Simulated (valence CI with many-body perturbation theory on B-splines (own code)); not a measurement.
## Energy levels of At63+

Calculated by configuration interaction combined with many-body perturbation theory (CI+MBPT): four valence electrons over a frozen Dirac-Fock core [Ar], a basis of 7 s, 7 p, 8 d, 6 f, 4 g, 1 h functions for each j, with the one-electron correlation potential Σ1 (screened to all orders), the two-electron term Σ2, the three-electron term Σ3, Breit, model QED; selected single and double excitations, second order for the rest, scaled by the run's own slope (own B-spline code, finite nucleus).

The last digits are not significant, and no measured levels were compared; by estimate large intervals hold to a few tenths of a per cent, small ones and those within an open d or f shell to about a per cent. The list stops below the first excitations out of the core. Only levels of the ground parity were solved; by the run's estimate the other parity begins above the list, which can be wrong where configurations are misplaced.

Levels 1 to 14 of 14, with energies above the lowest level, (3d3/2^4) J=0. "Leading %" is the weight of the configuration and term that name the level; weights of strongly mixed levels are sums over their largest components and can fall short, so below about 35 % the name and the second component can differ from the true leading terms, or belong to a minority configuration. In the jj column 3d3/2^4 stands for four electrons in 3d with j = 3/2.

```
No.  Configuration  Term  J  E (cm⁻¹)  Leading %               Leading jj      g
  1            3d⁴    ³P  0         0         61          3d3/2^4 (100 %)       
  2            3d⁴    ⁵D  1   1047200         54    3d3/2^3 3d5/2 (100 %)  1.486
  3            3d⁴    ³F  4   1155200         28    3d3/2^3 3d5/2 (100 %)  1.046
  4            3d⁴    ⁵D  2   1199300         25     3d3/2^3 3d5/2 (98 %)  1.166
  5            3d⁴    ³F  3   1228500         32     3d3/2^3 3d5/2 (99 %)  1.087
  6            3d⁴    ⁵D  2   2173000         59   3d3/2^2 3d5/2^2 (99 %)  1.322
  7            3d⁴    ⁵D  0   2177300         68   3d3/2^2 3d5/2^2 (99 %)       
  8            3d⁴    ³H  4   2200200         40   3d3/2^2 3d5/2^2 (99 %)  1.126
  9            3d⁴    ⁵D  3   2222900         48   3d3/2^2 3d5/2^2 (98 %)  1.186
 10            3d⁴    ³H  5   2248600         66  3d3/2^2 3d5/2^2 (100 %)  1.075
 11            3d⁴    ¹I  6   2272100         56  3d3/2^2 3d5/2^2 (100 %)  1.057
 12            3d⁴    ³D  1   2313200         46   3d3/2^2 3d5/2^2 (99 %)  1.026
 13            3d⁴    ³F  3   2330500         45   3d3/2^2 3d5/2^2 (99 %)  1.036
 14            3d⁴    ³G  4   2337100         51   3d3/2^2 3d5/2^2 (99 %)  1.023
```

The ionisation energy to 3d³ ²D3/2 of the next ion comes out as 7068.8 eV (NIST: 7068 ± 19 eV (theoretical)). All 14 levels together are meant to be complete up to 2346000 cm⁻¹.

Timing: the calculation behind this took 26 s on one thread of Arm Neoverse V1. The host was shared with other jobs, which can slow a run.
